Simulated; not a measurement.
Reactions of C2H8InN, SMILES `C[N](C)[InH2]`.

Computed with an electronic-structure code on PBE0-D4/def2-TZVP structures; ΔE is electronic, products minus reactants. CBS: MP2 limit from def2 TZ/QZ plus the TZ coupled-cluster correction, frozen cores. This one scheme is used for every species, atoms too. DFT in def2-TZVPP. Open shells (•) are unrestricted, without spin–orbit coupling. Elements past krypton have def2 core potentials. Bonds to I, In, Se are less sure, by a few kJ/mol each and by 10 to 20 or more in all where they break to atoms, as the def2 sets lack core-valence functions. Scalar relativity is left out up to krypton. One conformer a species, not always the lowest.

```tsv
reaction	ωB97M-V (kcal/mol)	MP2/CBS(def2) (kcal/mol)	HF/CBS(def2) (kcal/mol)
`C[N](C)[InH2]` → H• + `C[N](C)[InH]`•	76.7	74.9	55.8
`C[N](C)[InH2]` + `C[S][AlH][OH]` → `C[S][AlH][O][InH2]` + dimethylamine	-8.6	-7.0	-14.1
`C[N](C)[InH2]` → `[CH2]` (triplet) + `C[NH][InH2]`	98.1	101.2	61.4
`C[N](C)[InH2]` + `O[SiH2]CBS` → `C[N](C)[InH][SH]` + `BC[SiH2]O`	1.9	-0.3	-2.7
`C[N](C)[InH2]` + `[CH3]`• → `[CH2][N](C)[InH2]`• + CH₄	-24.5	-20.3	-21.8
`C[N](C)[InH2]` + `[OH]`• → `[CH2][N](C)[InH2]`• + H₂O	-35.6	-38.2	-23.9
`C[N](C)[InH2]` → `C[NH][InH][CH3]`	-11.6	-13.6	-11.3
`C[N](C)[InH2]` + `FB[SeH]` → `C[Se]BF` + `C[NH][InH2]`	-5.7	-5.9	-5.9
`C[N](C)[InH2]` + HI → `[InH2][I]` + dimethylamine	-33.4	-33.0	-41.8
```

Problem. Give the CCSD(T)/CBS values in the same order. (Estimate.)

Solution. The program gave: 77.5, -7.8, 98.1, 0.4, -22.4, -36.1, -12.4, -5.4, -32.2 kcal/mol.

Largest T1 diagnostic: 0.019, for `C[N](C)[InH]`•.

Wall-clock times of runs on species here (2 to 13 atoms): PBE0-D4/def2-TZVPP single point (20 runs), 0.2 to 13 s each on 2 to 4 threads, plus one NVIDIA H100 GPU for one of the runs; PBE0-D4/def2-TZVP vibrational analysis (16 runs), 0.8 s to 3.2 min each on 2 to 4 threads. They ran on various AMD EPYC, Arm Neoverse and Intel Xeon processors (where recorded). Some hosts and some GPUs were shared, and the program was a development build.
